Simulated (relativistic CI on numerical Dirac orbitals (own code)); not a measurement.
## Inner-shell lines of Lr90+

Calculated at this level of theory: Dirac-Coulomb-Breit CI, separate exchange-only KLI orbitals for each configuration, QED by a radiative potential, unscaled Slater integrals (own radial code, finite nucleus).

Configuration list (outside the closed core 1s2 2s2): 2p⁶3s²3p, 2p⁵3s²3p3d, 2p⁵3s²3p4s, 2p⁵3s²3p4d, 2p⁵3s3p²4s, 2p⁶3s3p². Levels of other configurations are missing.

The table holds the strongest lines. The upper levels have an inner-shell vacancy. Auger decay, open to those above the ionisation limit, is not computed, and radiative decays to configurations outside the model are missing too. Absolute energies can be off by a few tenths of a per cent, so close lines can change order. LS names give the leading component, which can be well under half, for lower levels too. Brackets number the levels in order of energy.

| λ (Å) | Upper | Lower | A (s⁻¹) | gA (s⁻¹) |
| --- | --- | --- | --- | --- |
| 0.684666 | 2p⁵3s²3p3d ⁴D3/2 [13] | 2p⁶3s²3p ²P°1/2 [1] | 6.54e+14 | 2.62e+15 |
| 0.683107 | 2p⁵3s²3p3d ⁴D5/2 [31] | 2p⁶3s²3p ²P°3/2 [3] | 4.42e+14 | 2.65e+15 |
| 0.683015 | 2p⁵3s²3p3d ²D3/2 [32] | 2p⁶3s²3p ²P°3/2 [3] | 5.77e+14 | 2.31e+15 |
| 0.669508 | 2p⁵3s²3p3d ²D5/2 [40] | 2p⁶3s²3p ²P°3/2 [3] | 2.66e+14 | 1.60e+15 |
| 0.668934 | 2p⁵3s²3p3d ²P3/2 [43] | 2p⁶3s²3p ²P°3/2 [3] | 4.13e+14 | 1.65e+15 |
| 0.668223 | 2p⁵3s²3p3d ²P1/2 [45] | 2p⁶3s²3p ²P°3/2 [3] | 9.91e+14 | 1.98e+15 |
| 0.66778 | 2p⁵3s²3p3d ²D5/2 [47] | 2p⁶3s²3p ²P°3/2 [3] | 3.47e+15 | 2.08e+16 |
| 0.667522 | 2p⁵3s²3p3d ²P1/2 [24] | 2p⁶3s²3p ²P°1/2 [1] | 1.09e+16 | 2.17e+16 |
| 0.66729 | 2p⁵3s²3p3d ²D3/2 [25] | 2p⁶3s²3p ²P°1/2 [1] | 1.07e+16 | 4.30e+16 |
| 0.666783 | 2p⁵3s²3p3d ²D5/2 [49] | 2p⁶3s²3p ²P°3/2 [3] | 6.17e+15 | 3.70e+16 |
| 0.666568 | 2p⁵3s²3p3d ²P3/2 [50] | 2p⁶3s²3p ²P°3/2 [3] | 1.03e+16 | 4.14e+16 |
| 0.666389 | 2p⁵3s²3p3d ²S1/2 [51] | 2p⁶3s²3p ²P°3/2 [3] | 9.90e+15 | 1.98e+16 |
| 0.664876 | 2p⁵3s²3p3d ²D5/2 [52] | 2p⁶3s²3p ²P°3/2 [3] | 9.84e+14 | 5.91e+15 |
| 0.537243 | 2p⁵3s3p²4s ²F°7/2 [95] | 2p⁶3s3p² ²D5/2 [5] | 2.70e+14 | 2.16e+15 |
| 0.510791 | 2p⁵3s²3p4d ²P1/2 [74] | 2p⁶3s²3p ²P°1/2 [1] | 3.48e+15 | 6.96e+15 |
| 0.510766 | 2p⁵3s²3p4d ²D3/2 [75] | 2p⁶3s²3p ²P°1/2 [1] | 3.44e+15 | 1.38e+16 |
| 0.510476 | 2p⁵3s²3p4d ²D5/2 [135] | 2p⁶3s²3p ²P°3/2 [3] | 1.41e+15 | 8.46e+15 |
| 0.510365 | 2p⁵3s²3p4d ²P3/2 [136] | 2p⁶3s²3p ²P°3/2 [3] | 2.09e+15 | 8.35e+15 |
| 0.510212 | 2p⁵3s²3p4d ²P1/2 [140] | 2p⁶3s²3p ²P°3/2 [3] | 3.22e+15 | 6.44e+15 |
| 0.510085 | 2p⁵3s²3p4d ²P3/2 [141] | 2p⁶3s²3p ²P°3/2 [3] | 1.35e+15 | 5.40e+15 |
| 0.510082 | 2p⁵3s²3p4d ²D5/2 [142] | 2p⁶3s²3p ²P°3/2 [3] | 1.47e+15 | 8.82e+15 |
| 0.508304 | 2p⁵3s²3p4d ²D5/2 [143] | 2p⁶3s²3p ²P°3/2 [3] | 5.73e+14 | 3.44e+15 |
| 0.494891 | 2p⁵3s²3p3d ²D3/2 [83] | 2p⁶3s²3p ²P°1/2 [1] | 6.06e+15 | 2.43e+16 |
| 0.494588 | 2p⁵3s²3p3d ⁴D3/2 [145] | 2p⁶3s²3p ²P°3/2 [3] | 6.48e+14 | 2.59e+15 |
| 0.494212 | 2p⁵3s²3p3d ²P1/2 [84] | 2p⁶3s²3p ²P°1/2 [1] | 7.69e+15 | 1.54e+16 |
| 0.494154 | 2p⁵3s²3p3d ²P3/2 [148] | 2p⁶3s²3p ²P°3/2 [3] | 7.08e+15 | 2.83e+16 |
| 0.493997 | 2p⁵3s²3p3d ²D5/2 [149] | 2p⁶3s²3p ²P°3/2 [3] | 7.48e+15 | 4.49e+16 |
| 0.493967 | 2p⁵3s²3p3d ⁴P1/2 [150] | 2p⁶3s²3p ²P°3/2 [3] | 7.68e+15 | 1.54e+16 |
| 0.493276 | 2p⁵3s²3p3d ²D3/2 [86] | 2p⁶3s²3p ²P°1/2 [1] | 1.58e+15 | 6.33e+15 |
| 0.399897 | 2p⁵3s²3p4d ²D3/2 [185] | 2p⁶3s²3p ²P°1/2 [1] | 1.71e+15 | 6.83e+15 |
| 0.399823 | 2p⁵3s²3p4d ²P1/2 [186] | 2p⁶3s²3p ²P°1/2 [1] | 2.88e+15 | 5.76e+15 |
| 0.399343 | 2p⁵3s²3p4d ²P3/2 [215] | 2p⁶3s²3p ²P°3/2 [3] | 2.51e+15 | 1.00e+16 |
| 0.399289 | 2p⁵3s²3p4d ²D5/2 [216] | 2p⁶3s²3p ²P°3/2 [3] | 2.76e+15 | 1.65e+16 |
| 0.399251 | 2p⁵3s²3p4d ⁴P1/2 [217] | 2p⁶3s²3p ²P°3/2 [3] | 2.64e+15 | 5.27e+15 |
| 0.398687 | 2p⁵3s²3p4d ²D3/2 [187] | 2p⁶3s²3p ²P°1/2 [1] | 1.16e+15 | 4.63e+15 |

Time and hardware: the run behind this took 0.41 s of wall time on one thread (processor not recorded).
